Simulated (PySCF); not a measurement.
The vertical singlet excitations below were computed for one of the candidates. Level of theory: PySCF 2.14.0, density-fitted response routines, TDDFT CAM-B3LYP/def2-SVPD, vertical, gas phase, core orbitals frozen in the response. Geometries: GFN2-xTB, one conformer each.

```json
{"state": "S1", "ν̃ (cm⁻¹)": "50380", "f": "0.0019", "main configurations (H = HOMO, L = LUMO)": "H→L (94%)"}
{"state": "S2", "ν̃ (cm⁻¹)": "53650", "f": "0.030", "main configurations (H = HOMO, L = LUMO)": "H-1→L (72%), H-2→L (19%)"}
{"state": "S3", "ν̃ (cm⁻¹)": "55170", "f": "0.0007", "main configurations (H = HOMO, L = LUMO)": "H→L+2 (60%), H→L+1 (22%)"}
{"state": "S4", "ν̃ (cm⁻¹)": "57050", "f": "0.086", "main configurations (H = HOMO, L = LUMO)": "H-2→L (70%), H-1→L (20%)"}
{"state": "S5", "ν̃ (cm⁻¹)": "59320", "f": "0.0065", "main configurations (H = HOMO, L = LUMO)": "H→L+1 (64%), H→L+2 (14%)"}
{"state": "S6", "ν̃ (cm⁻¹)": "59900", "f": "0.028", "main configurations (H = HOMO, L = LUMO)": "H-1→L+2 (48%), H-1→L+1 (28%), H-1→L+3 (9%)"}
{"state": "S7", "ν̃ (cm⁻¹)": "61880", "f": "0.013", "main configurations (H = HOMO, L = LUMO)": "H-2→L+2 (52%), H-2→L+1 (28%), H-2→L+3 (11%)"}
{"state": "S8", "ν̃ (cm⁻¹)": "62820", "f": "0.073", "main configurations (H = HOMO, L = LUMO)": "H-1→L+1 (59%), H-1→L+2 (24%)"}
```

Triplets computed (Tamm–Dancoff): 5.94, 6.12, 6.45 eV.

Question: Which structure fits? All have the formula C5H12OSi.
A. `CC[C@H]1C[Si@H](O)C1`
B. `C[Si]1(C)CCCO1`
C. `CCC[C@H]1OC[SiH2]1`

Answer: C. Its S1, at 6.25 eV, is the lowest among the candidates; the nearest of the others has S1 at 6.72 eV. S1 is HOMO→LUMO (94%). Löwdin shares by element: HOMO oxygen 56%, carbon 26% or more (atoms not listed hold the other 18%); LUMO silicon 37%, hydrogen 23% or more, carbon 11% or more (atoms not listed hold the other 29%). At the same level the other candidates give, for their lowest levels:
- `CC[C@H]1C[Si@H](O)C1`: 6.72 eV (f 0.006); 7.22 eV (f 0.010); 7.32 eV (f 0.030); 7.61 eV (f 0.088); 7.68 eV (f 0.005); T1 6.47 eV; HOMO -8.88, LUMO 0.90 eV
- `C[Si]1(C)CCCO1`: 7.32 eV (f 0.012); 7.76 eV (f 0.039); 7.85 eV (f 0.061); 8.20 eV (f 0.014); 8.23 eV (f 0.025); T1 7.17 eV; HOMO -8.91, LUMO 1.17 eV

The values belong to the conformer `[CH3:1][CH2:2][CH2:3][C@H:4]1[O:5][CH2:6][SiH2:7]1`: C1–C2–C3–C4 -177°, C2–C3–C4–O5 65°.

Without π bonds the low states are Rydberg-like; a valence basis with one diffuse set may place them up to an eV too high.

Time and hardware: 3 timed runs behind this (TDDFT CAM-B3LYP/def2-SVPD; inputs of 19 atoms) needed 78 s to 2.1 min of wall time each, on one thread of Arm Neoverse N1 or Arm Neoverse V1. The hosts were shared, so the times are rough.
